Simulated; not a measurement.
Species: Fm91+. Configuration: [He] 2s2 2p5. All-electron calculation, scalar-relativistic Kohn-Sham, BLYP, spin-polarised, spherical densities, finite nucleus; open shells are filled with parallel spins first (spin-orbit coupling, left out, can overturn this in heavy ions); Fermi nuclear charge, rms radius 5.89 fm (estimated from 0.836 A^(1/3) + 0.57 fm). Program: a radial shooting solver on a logarithmic mesh with Libxc functionals.

Normalised radial functions P(r) = r R(r), r in bohr:

```
   r/bohr * 1s down, o 2p down (the largest magnitude, 7.96, reaches the edge; | marks zero, & curves that meet)
 0.001151 o                           *
 0.001384 |o                              *
 0.001663 |o                                 *
 0.002015 |o                                    *
 0.002422 | o                                       *
 0.002911 | o                                          *
   0.0035 |  o                                            *
 0.004207 |  o                                               *
 0.005056 |    o                                               *
 0.006078 |     o                                                *
 0.007364 |       o                                              *
 0.008852 |         o                                           *
  0.01064 |           o                                      *
  0.01279 |              o                               *
  0.01537 |                  o                     *
  0.01848 |                     o           *
  0.02221 |                         o*
  0.02691 |                  *         o
  0.03235 |            *                o
  0.03889 |       *                      o
  0.04674 |   *                        o
  0.05618 | *                       o
  0.06753 |*                   o
  0.08118 *              o
  0.09836 *        o
   0.1182 *    o
   0.1421 * o
   0.1708 *o
```

1s down: eigenvalue -153216 eV, 0 radial nodes, <r> = 0.0120 bohr, 90 % of the charge inside 0.0224 bohr. 2p down: eigenvalue -32077 eV, 0 radial nodes, <r> = 0.0471 bohr, 90 % of the charge inside 0.0769 bohr.

The run behind this needed 0.12 s (wall time) on one thread (processor not recorded).
